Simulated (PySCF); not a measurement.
Magnetic shielding above rings: a mixed set.

Probes without a nucleus sit at each ring's centroid and 1 Å off its mean plane on both sides; NICS is minus the shielding there, NICSzz its component along the normal. Level: GIAO PBE0/pcSseg-1 (PySCF, non-relativistic, gas phase) on the GFN2-xTB geometries, one conformer each. Atom numbers follow the mapped SMILES.

Problem. Order these rings by mean NICS(1)zz, lowest (most negative) first (ppm).
A. ring C6–C7–C8–C9–N10–C11 in `[F:1][C:2]([F:3])([F:4])[CH2:5][c:6]1[cH:7][cH:8][cH:9][n:10][cH:11]1`
B. ring C1–C2–C3–C4–C11–C12 in `[cH:1]1[cH:2][cH:3][c:4](-[c:5]2[cH:6][cH:7][n:8][n:9][n:10]2)[cH:11][cH:12]1`
C. ring C3–C4–C5–C6–C7 in `[N:1]#[C:2][CH:3]1[CH2:4][CH2:5][CH2:6][CH2:7]1`
D. ring C5–O6–C7–P8–C9 in `[CH3:1][O:2][C:3](=[O:4])[c:5]1[o:6][cH:7][p:8][c:9]1[CH:10]=[O:11]`
E. ring C5–C6–C7 in `[H]/[N:1]=[CH:2]\[CH2:3][CH2:4][CH:5]1[CH:6]=[CH:7]1`
F. ring C3–C4–C5–C6 in `[CH3:1]/[CH:2]=[C:3]1/[CH2:4][CH2:5][C@@H:6]1[CH:7]([F:8])[F:9]`
G. ring C2–C3–C4–C6–C10 in `[O:1]=[C:2]1[CH2:3][C:4](=[O:5])[C@H:6]([CH:7]([F:8])[F:9])[CH2:10]1`

Solution. A (-28.5), B (-25.6), D (-23.4), E (-15.1), C (-4.6), G (-1.8), F (3.1).

```tsv
SMILES	ring	NICS(0)	NICS(1)	NICS(1)zz	HOMA	rms pucker (Å)	ring atoms with four or more neighbours
FC(F)(F)Cc1cccnc1	6-membered ring with N; formal bonds all aromatic	-7.5	-11.2	-28.5	0.99	0.00	0
c1ccc(-c2ccnnn2)cc1	6-membered carbocycle; formal bonds all aromatic	-6.8	-10.2	-25.6	0.99	0.00	0
COC(=O)c1ocpc1C=O	5-membered ring with O and P; formal bonds all aromatic	-10.9	-10.8	-23.4	0.55	0.00	0
[H]/N=C\CCC1C=C1	3-membered carbocycle; formal bonds 1 double, 2 single	-28.9	-7.0	-15.1	–	0.00	1
N#CC1CCCC1	5-membered carbocycle; formal bonds all single	-5.9	-4.2	-4.6	–	0.18	5
O=C1CC(=O)[C@H](C(F)F)C1	5-membered carbocycle; formal bonds all single	6.7	-1.0	-1.8	–	0.06	3
C/C=C1/CC[C@@H]1C(F)F	4-membered carbocycle; formal bonds all single	2.6	-0.5	3.1	–	0.03	3
```

NICS(0) gives another order. The isotropic NICS(1) gives another order. HOMA uses Krygowski's 1993 parameters; it is left out where a ring has a four-coordinate atom, a triple bond, no multiple bond or a kind of bond without parameters. NICS(1) and NICS(1)zz are means over the two faces.

Run times: 7 timed runs behind this (PBE0/pcSseg-1 NMR shielding; inputs of 16 to 19 atoms) needed 19 s to 1.9 min of wall time each (median 57 s), on one thread of various Arm Neoverse and Intel Xeon processors (where recorded). Some hosts were shared with other jobs.
